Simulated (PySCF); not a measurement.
chloroform (CHCl3), singlet, geometry from GFN2-xTB.

The PySCF input:
```python
from pyscf import gto, scf, dft, solvent

mol = gto.M(
    atom='''
C    -0.00102295    0.00710830    0.48100116
H    -0.00334391    0.02323614    1.57233262
Cl    0.00925814    1.67396575   -0.11215631
Cl    1.44662035   -0.84673105   -0.07184825
Cl   -1.45532076   -0.83111035   -0.07825071
''',
    basis='cc-pvdz',
    verbose=4,
)

mf = dft.RKS(mol)
mf.xc = 'b3lyp'
mf = mf.PCM()
mf.with_solvent.method = 'C-PCM'
mf.with_solvent.eps = 46.826
mf.kernel()
```

Problem. What HOMO energy does B3LYP/cc-pVDZ, C-PCM(dimethylsulfoxide) run with PySCF give?

Solution. -8.39 eV

Problem. What is the computed dipole moment (B3LYP/cc-pVDZ, C-PCM(dimethylsulfoxide))?

Solution. 1.54 D

Problem. What nuclear repulsion energy does B3LYP/cc-pVDZ, C-PCM(dimethylsulfoxide) give?

Solution. 263.9711 Eh

Problem. What is the computed Mulliken (on the basis functions themselves) charges in atom order (B3LYP/cc-pVDZ, C-PCM(dimethylsulfoxide))?

Solution. C1 -0.11, H2 0.18, Cl3 -0.02, Cl4 -0.02, Cl5 -0.02
